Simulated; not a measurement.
The numbers below are computed, except where a source is named.
These are the eigenvalues of the occupied orbitals of an atom or ion with whole-number occupations (eV). Code: a radial shooting solver on a logarithmic mesh with Libxc functionals. Model: scalar-relativistic Kohn-Sham, LDA (Slater exchange, Perdew-Wang correlation), spin-polarised, spherical densities, point nucleus.

orbital  eigenvalue
1s up     -158226.0
1s down   -158225.8
2s up     -31112.58
2s down   -31112.49
2p up     -24427.84
2p down   -24427.75
3s up     -8167.830
3s down   -8167.758
3p up     -6364.882
3p down   -6364.812
3d up     -5112.557
3d down   -5112.481
4s up     -2242.661
4s down   -2242.553
4p up     -1658.246
4p down   -1658.128
4d up     -1181.280
4d down   -1181.152
4f up     -711.1636
4f down   -711.0421
5s up     -550.3908
5s down   -550.1789
5p up     -360.2487
5p down   -359.9971
5d up     -193.3820
5d down   -193.0151
6s up     -101.3718
6p up      -55.7778
6p down    -54.7609
5f up      -41.2330
5f down    -40.5834
7s up      -21.8380
7s down    -21.2799
6d up      -20.5369

Which element is it, and in what charge state? The configuration may be excited. Open shells, if any, are filled with parallel spins first.

Answer. Z = 104, rutherfordium, charge +2: Rf2+ in [Xe] 4f14 5d10 5f14 6s1 6p6 7s2 6d1. The list shows which subshells hold electrons but not how many an open one holds; the 1s level, -5814.7 hartree, gives Z - s = 107.8 by -(Z - s)^2/2, which with screening and relativity narrows Z to a few neighbours, and the depths of the outer levels then fix element, charge and occupations together.

The run behind this took 0.55 s of wall time on one thread (processor not recorded).
